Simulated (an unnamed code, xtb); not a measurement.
# Two isomers of CHClF2Si

We compare X, `F/C=[Si](\F)Cl`, a singlet, with Y, `F[Si](F)=CCl`, a singlet. Both are isolated molecules in the gas phase, relaxed with PBE0-D3(BJ)/def2-SVP.

Q: Which of the two would you expect CCSD(T)/def2-SVP + ΔMP2/def2-TZVPP electronic energies to favour?

A: Structure Y; the calculation gives E(Y) − E(X) = −19.3 kcal/mol.

The same difference at several levels:

```json
{"level": "GFN2-xTB", "geometry": "GFN2-xTB", "E(Y) − E(X) (kcal/mol)": "−12.1", "departure from the last row (kcal/mol)": "+7.3", "job, with rough time for the two": "optimisation"}
{"level": "HF/STO-3G", "geometry": "GFN2-xTB", "E(Y) − E(X) (kcal/mol)": "+14.0", "departure from the last row (kcal/mol)": "+33.3", "job, with rough time for the two": "single point, 0.32 s"}
{"level": "r2SCAN-D4/def2-SVP", "geometry": "GFN2-xTB", "E(Y) − E(X) (kcal/mol)": "−12.0", "departure from the last row (kcal/mol)": "+7.3", "job, with rough time for the two": "single point, 3.7 s"}
{"level": "PBE0-D3(BJ)/def2-SVP", "geometry": "PBE0-D3(BJ)/def2-SVP", "E(Y) − E(X) (kcal/mol)": "−12.5", "departure from the last row (kcal/mol)": "+6.8", "job, with rough time for the two": "optimisation, 48 s"}
{"level": "HF/def2-SVP", "geometry": "PBE0-D3(BJ)/def2-SVP", "E(Y) − E(X) (kcal/mol)": "−14.9", "departure from the last row (kcal/mol)": "+4.4", "job, with rough time for the two": "part of the CCSD(T) run"}
{"level": "MP2/def2-SVP", "geometry": "PBE0-D3(BJ)/def2-SVP", "E(Y) − E(X) (kcal/mol)": "−17.8", "departure from the last row (kcal/mol)": "+1.5", "job, with rough time for the two": "part of the CCSD(T) run"}
{"level": "CCSD(T)/def2-SVP", "geometry": "PBE0-D3(BJ)/def2-SVP", "E(Y) − E(X) (kcal/mol)": "−15.2", "departure from the last row (kcal/mol)": "+4.1", "job, with rough time for the two": "single point"}
{"level": "CCSD(T)/def2-SVP + ΔMP2/def2-TZVPP", "geometry": "PBE0-D3(BJ)/def2-SVP", "E(Y) − E(X) (kcal/mol)": "−19.3", "departure from the last row (kcal/mol)": "", "job, with rough time for the two": "single point, 18 s"}
```

As drawn, Y has 1 F–Si, 1 C–Cl in place of 1 C–F, 1 Cl–Si.

HF/STO-3G puts the two in the other order. The largest departure from CCSD(T)/def2-SVP + ΔMP2/def2-TZVPP is that of HF/STO-3G, 33.3 kcal/mol. The last row adds to CCSD(T) the change of the MP2 difference between the two basis sets, here −4.1 kcal/mol, a large step that makes the value less sure.

With harmonic frequencies from PBE0-D3(BJ)/def2-SVP (ideal gas, rigid rotor, one conformer each, 298.15 K, 1 atm): on the last row, ΔE + ΔZPE = −19.4 kcal/mol. A mode under 50 cm⁻¹ makes harmonic enthalpies and free energies unreliable, so none is given.

The correlated steps freeze 13 core orbitals. Programs: unnamed code, xtb 6.7.1; the last row on 1 thread of Arm Neoverse V2 on a shared host.

Wall time of the runs with 6 atoms in the input: unnamed code (12 runs), 0.16 to 54 s each. They ran on one thread of Arm Neoverse V2. Each time covers all that its run computed. The machines were shared with other jobs. The unnamed code was a development build.
